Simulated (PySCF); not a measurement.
All of these have the formula C2H11GeNSi. Computed, not measured: TDDFT PBE0/def2-SVPD, vertical, gas phase, core orbitals frozen in the response in PySCF. Geometries: PBE0-D3(BJ)/def2-SVP; one conformer of each isolated species. Relativistic effects are left out although some hold elements past zinc.

Question: Rank by computed HOMO–LUMO gap, lowest first.
A. `CN(C)[SiH2][GeH3]`
B. `C[CH2][GeH2][NH][SiH3]`
C. `C(N[SiH2][GeH3])C`
D. `[CH3][GeH2][CH2][SiH2]N`

Answer: A (6.50 eV), C (6.83 eV), B (7.11 eV), D (7.41 eV).

```tsv
SMILES	gap (eV)	α (au)	T1 (eV)	HOMO (eV)	first f ≥ 0.01 (nm)	S1 mainly
CN(C)[SiH2][GeH3]	6.50	98.0	–	-6.39	218	H→L (92%)
CCN[SiH2][GeH3]	6.83	96.8	–	-6.76	207	H→L (98%)
C[CH2][GeH2][NH][SiH3]	7.11	91.4	–	-7.05	189	H→L (98%)
[CH3][GeH2][CH2][SiH2]N	7.41	91.8	–	-7.28	202	H→L (92%)
```

H and L stand for HOMO and LUMO; a dash means that no computed state gives the value.
Triplets come from the Tamm–Dancoff approximation.

Timing: 4 timed runs behind this (TDDFT PBE0/def2-SVPD; inputs of 16 atoms) took 35 to 73 s of wall time each, on one thread of Arm Neoverse V1 or Arm Neoverse V2 (where recorded). Some hosts were shared, so the times are rough.
